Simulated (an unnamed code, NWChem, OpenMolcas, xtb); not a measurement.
# Ligand exchange: Al(CH3)2F + BH2(OH) → Al(CH3)2(OH) + BH2F

Species: Al(CH3)2F, singlet; BH2(OH), singlet; Al(CH3)2(OH), singlet; BH2F `BF`, singlet. The partners trade F for OH: Al–F and B–OH bonds give way to Al–OH and B–F.

Shapes, held fixed at every level: PBE0-D4/def2-TZVP. Programs: unnamed code, NWChem 7.3.0, OpenMolcas 26.06, xtb 6.7.1. A level may come from different programs for different species; with the same settings they agree closely. Electronic energies: no zero-point or thermal term.

```
                             level                   kind  ΔE (kJ/mol)  less CCSD(T)/CBS estimate
                          GFN2-xTB         semi-empirical        +64.1                      +10.4
              r2SCAN-D4/def2-TZVPP               meta-GGA        +53.6                       -0.1
B3LYP/6-31G* (Cartesian functions)          global hybrid        +62.1                       +8.4
                     PBE0/def2-SVP          global hybrid        +59.8                       +6.1
               BHLYP-D4/def2-TZVPP          global hybrid        +52.0                       -1.7
             r2SCAN0-D4/def2-TZVPP          global hybrid        +53.3                       -0.4
                CCSD(T)/def2-TZVPP  coupled cluster or CI        +51.6                       -2.1
              CCSD(T)/CBS estimate  coupled cluster or CI        +53.7                        0.0
```

The highest level, CCSD(T)/CBS estimate, gives ΔE = +53.7 kJ/mol; the levels span +51.6 to +64.1. The column of differences is taken from that level and isn't an error. No measured value is set beside it here. The CBS estimate extrapolates MP2 from def2-TZVPP and def2-QZVPP and adds CCSD(T) − MP2 in the triple-zeta set, cores frozen.

Run times: CCSD(T)/def2-TZVPP single point in the unnamed code (4 runs, 4 to 11 atoms), 0.8 s to 3.5 min each on 2 threads. Each time covers all that its run computed. Some hosts were shared, so the times are rough. The unnamed code was a development build.
